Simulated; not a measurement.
Results of a calculation; reference values are marked as such.
All-electron atom: Sg9+ in [Xe] 4f14 5d10 5f11 6p6 6f2 (not the ground configuration).

Level of theory: Dirac Kohn-Sham, PBE, spin-unpolarised, spherical densities, finite nucleus; open shells fill j = l - 1/2 first; Fermi nuclear charge, rms radius 5.97 fm (estimated from 0.836 A^(1/3) + 0.57 fm) (a radial shooting solver on a logarithmic mesh with Libxc functionals).

Energy parts (hartree):
total: -40712.9906
kinetic: 54918.2803
electron-nucleus: -109228.9603
Hartree: 14219.6563
exchange-correlation: -621.9669

Orbitals (lengths in bohr, moments of r in powers of bohr; r(90%) holds 90 % of the orbital's charge):
orbital	occ.	eigenvalue (hartree)	r(90%)	<r^4>	<r^2>
1s1/2	2	-6073.977	0.0205	8.828e-08	0.0001705
2s1/2	2	-1206.707	0.0718	0.00001101	0.002446
2p1/2	2	-1172.499	0.0611	5.923e-06	0.001613
2p3/2	4	-879.5803	0.0775	0.00001509	0.002764
3s1/2	2	-322.4030	0.175	0.0003930	0.01601
3p1/2	2	-306.0343	0.167	0.0003217	0.01410
3p3/2	4	-236.1107	0.197	0.0006320	0.02008
3d3/2	4	-210.4526	0.175	0.0003852	0.01479
3d5/2	6	-197.7055	0.183	0.0004605	0.01633
4s1/2	2	-93.24887	0.362	0.007485	0.07234
4p1/2	2	-85.41639	0.361	0.007314	0.07069
4p3/2	4	-65.93454	0.418	0.01316	0.09536
4d3/2	4	-53.67238	0.416	0.01276	0.09153
4d5/2	6	-50.35012	0.432	0.01479	0.09877
4f5/2	6	-34.21255	0.418	0.01278	0.08659
4f7/2	8	-33.25857	0.425	0.01370	0.08983
5s1/2	2	-27.05121	0.712	0.1135	0.2859
5p1/2	2	-23.66972	0.732	0.1266	0.2997
5p3/2	4	-18.31099	0.846	0.2259	0.4007
5d3/2	4	-13.34520	0.920	0.3107	0.4612
5d5/2	6	-12.55020	0.955	0.3614	0.4975
6s1/2	0	-8.60316	1.43	1.832	1.155
6p1/2	2	-7.38940	1.52	2.360	1.305
5f5/2	6	-6.77331	1.17	0.8099	0.7085
5f7/2	5	-6.61423	1.20	0.8725	0.7357
6p3/2	4	-6.14980	1.75	4.141	1.735
6d3/2	0	-4.54979	2.05	7.659	2.338
6d5/2	0	-4.39293	2.11	8.704	2.496
6f5/2	2	-2.80416	2.84	27.96	4.443
6f7/2	0	-2.77690	2.87	29.25	4.547

The highest occupied level is 6f5/2 at -76.305 eV. The configuration is held as typed, so some empty levels lie below it. The electron density at the nucleus is 2.051e+07 e/bohr^3.

Run time: the run behind this needed 0.27 s of wall time on one thread (processor not recorded).
